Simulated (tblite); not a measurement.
Problem. Write Cartesian coordinates for `C#C[C@H]1CC12CC2` as optimised with GFN2-xTB.

Solution. 
```
atom  x, y, z in Å
C1     2.638    1.433   -0.273
C2     1.782    0.634   -0.527
C3     0.747   -0.312   -0.802
C4     0.463   -1.411    0.216
C5    -0.489   -0.300    0.027
C6    -1.939   -0.118   -0.197
C7    -1.212    0.676    0.868
H8     3.393    2.129   -0.066
H9     0.652   -0.567   -1.853
H10    0.209   -2.391   -0.162
H11    1.064   -1.426    1.114
H12   -2.265    0.404   -1.086
H13   -2.612   -0.902    0.120
H14   -1.393    0.430    1.905
H15   -1.042    1.729    0.695
```

Any rigid rotation of these coordinates is as good. Atoms count from 1 in this order. The 3-membered ring C3–C4–C5 has internal angles of 58.6° to 61.9°. The C–C distances run from 1.198 Å (C1≡C2, drawn triple) to 1.525 Å (C3–C4, drawn single), a spread of 0.327 Å. The 3-membered ring C5–C6–C7 has internal angles of 59.2° to 61.7°.

Bonds between heavy atoms (Å): C1≡C2 1.198, C2–C3 1.428, C3–C4 1.525, C4–C5 1.475, C5–C6 1.478, C6–C7 1.514, C3–C5 1.489, C5–C7 1.477.

Computed geometry: GFN2-xTB, gas phase.

Point group: C1 (no symmetry element, even within 0.4 Å). Its GFN2-xTB frequencies are all real (lowest 104 cm⁻¹).

The run took 0.25 s wall on one thread of an Arm Neoverse V1, no GPU, shared host with 32 logical CPUs at a one-minute load of 22. This is the geometry optimisation.
